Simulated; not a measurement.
Lr+, 102 electrons, occupied as [Rn] 5f14 7s2 (the NIST ground configuration). Calculated with a radial shooting solver on a logarithmic mesh with Libxc functionals: Dirac Kohn-Sham, PBEsol, spin-unpolarised, spherical densities, point nucleus.

Normalised radial functions P(r) = r R(r) (large component), r in bohr:

r	6p1/2	7s1/2
0.0007831	0.0189	0.0293
0.000919	0.0214	0.0320
0.001078	0.0243	0.0347
0.001255	0.0274	0.0374
0.001473	0.0312	0.0402
0.001729	0.0357	0.0430
0.002013	0.0406	0.0455
0.002362	0.0465	0.0479
0.002772	0.0535	0.0499
0.003253	0.0616	0.0512
0.003787	0.0705	0.0517
0.004444	0.0813	0.0510
0.005215	0.0937	0.0489
0.006071	0.1069	0.0452
0.007124	0.1223	0.0393
0.00836	0.1390	0.0309
0.009811	0.1564	0.0198
0.01142	0.1728	0.0069
0.0134	0.1885	-0.0089
0.01573	0.2005	-0.0262
0.01831	0.2060	-0.0429
0.02149	0.2023	-0.0588
0.02522	0.1851	-0.0706
0.02959	0.1506	-0.0751
0.03445	0.0997	-0.0700
0.04043	0.0271	-0.0527
0.04744	-0.0606	-0.0231
0.05523	-0.1485	0.0140
0.06481	-0.2295	0.0558
0.07606	-0.2771	0.0901
0.08925	-0.2688	0.1047
0.1039	-0.1955	0.0908
0.1219	-0.0521	0.0440
0.1431	0.1313	-0.0266
0.1666	0.2931	-0.0952
0.1955	0.3856	-0.1397
0.2294	0.3436	-0.1298
0.2692	0.1540	-0.0579
0.3134	-0.1180	0.0481
0.3678	-0.3999	0.1542
0.4316	-0.5552	0.2014
0.5024	-0.5043	0.1605
0.5896	-0.2339	0.0332
0.6919	0.1789	-0.1327
0.812	0.6014	-0.2680
0.9453	0.8992	-0.3150
1.109	1.0390	-0.2549
1.302	1.0009	-0.0951
1.515	0.8454	0.1115
1.778	0.6239	0.3361
2.087	0.4058	0.5197
2.449	0.2319	0.6294
2.851	0.1199	0.6534
3.346	0.0516	0.5997
3.926	0.0186	0.4857
4.571	0.0058	0.3525
5.364	0.0014	0.2207
6.295	0.0002	0.1196
7.387	0.0000	0.0548
8.6	0.0000	0.0218
10.09	0.0000	0.0067

6p1/2: eigenvalue -52.357 eV, 4 radial nodes at r = 0.0426, 0.128, 0.294, 0.648 bohr, <r> = 1.30 bohr, 90 % of the charge inside 1.88 bohr. 7s1/2: eigenvalue -11.522 eV, 6 radial nodes at r = 0.0123, 0.0523, 0.135, 0.293, 0.609, 1.40 bohr, <r> = 3.17 bohr, 90 % of the charge inside 4.58 bohr.

Cost: the calculation behind this took 0.3 s of wall time on one thread (processor not recorded).
